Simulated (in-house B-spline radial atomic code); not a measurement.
## Ionising neutral fermium with different functionals

Computed with a B-spline radial code for spherical atoms: scalar-relativistic (spin-free X2C) Hamiltonian, Fermi nucleus of rms radius 5.88517 fm, spin-polarised at highest spin, spherical fractional occupations for the functionals, and exact exchange of hybrids averaged over the configuration. The ionisation energy is the difference of two self-consistent energies, [Rn] 5f12 7s2 → [Rn] 5f12 7s1, without Breit or QED terms; ε is the level of the shell that loses the electron (its least bound occupied spin orbital). There is no spin-orbit coupling in this Hamiltonian.

| method | rung | ΔSCF (eV) | -ε(7s) (eV) |
| --- | --- | --- | --- |
| PBE0 | global hybrid | 6.28 | 4.52 |
| B3LYP | global hybrid | 6.54 | 4.48 |
| TPSSh | global hybrid | 6.20 | 4.12 |
| BHandHLYP | global hybrid | 6.25 | 4.98 |
| r2SCAN0 | global hybrid | 6.16 | 4.59 |
| B97-1 | global hybrid | 6.56 | 4.38 |
| HSE06 | range-separated hybrid | 6.30 | 4.21 |
| wB97X | range-separated hybrid | 6.62 | 6.33 |
| CAM-B3LYP | range-separated hybrid | 6.45 | 5.48 |
| LC-wPBE | range-separated hybrid | 6.06 | 6.25 |

**Question.** Among the functionals, which spreads more, the ΔSCF values or the orbital energies?

**Answer.** The orbital energies: ΔSCF values span about 0.56 eV and the orbital energies 2.20 eV.

**Question.** How do they compare with the NIST value?

**Answer.** NIST lists 6.50 eV ± 0.07 (semi-empirical, ground level to ground level). Errors run from -0.44 to +0.12 eV; B3LYP is closest (+0.04 eV), though others lie within the uncertainty of it, and part of that can be cancellation, since the calculations leave out spin-orbit coupling, Breit-QED terms, multiplet and fine-structure energies.

Time and hardware: 10 timed runs behind this needed 0.54 to 4.4 s of wall time each (median 0.75 s), on one thread (processor not recorded).
